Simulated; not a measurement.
Calculated with an electronic-structure code (gas phase, PBE0-D4/def2-TZVP geometries, no zero-point term in ΔE). CCSD(T)/CBS adds triple-zeta CCSD(T) − MP2 to the extrapolated MP2 energy (def2 sets, frozen cores). This one scheme is used for every species. Functionals use def2-TZVPP. B3LYP here is the variant with VWN-RPA as its local correlation; programs differ in this. One conformer a species, not always the lowest.

Consider the formal exchange of groups at a B–C bond: `NB(O)C=O` + `CC[SiH2]F` → `NB(O)[SiH2]F` + `CCC=O`.

Q: Is it downhill or uphill in electronic energy at CCSD(T)/CBS, and by how much? (Best estimate.)

A: The calculation gave: Uphill: ΔE = +0.31 eV.

Q: What do these levels give: B3LYP-D4, PBE, B3LYP, CCSD(T)/def2-TZVPP, MP2/def2-QZVPP, HF/CBS(def2)? (Estimate.)

A: the program gave: B3LYP-D4 0.28, PBE 0.19, B3LYP 0.27, CCSD(T)/def2-TZVPP 0.31, MP2/def2-QZVPP 0.34, HF/CBS(def2) 0.32 eV.

Largest T1 diagnostic among the species: 0.014.

From PBE to PBE0 (25 % exact exchange), in def2-TZVPP and without D4, ΔE moves by +0.03 eV.

Wall times of runs on species here: PBE0-D4/def2-TZVP vibrational analysis (3 runs), 49 s to 2.1 min each. They ran on 2 to 4 threads of AMD EPYC 7R13 or Arm Neoverse V2 (where recorded), plus one NVIDIA H100 GPU for one of the runs. Some shared hosts and GPUs; development build.
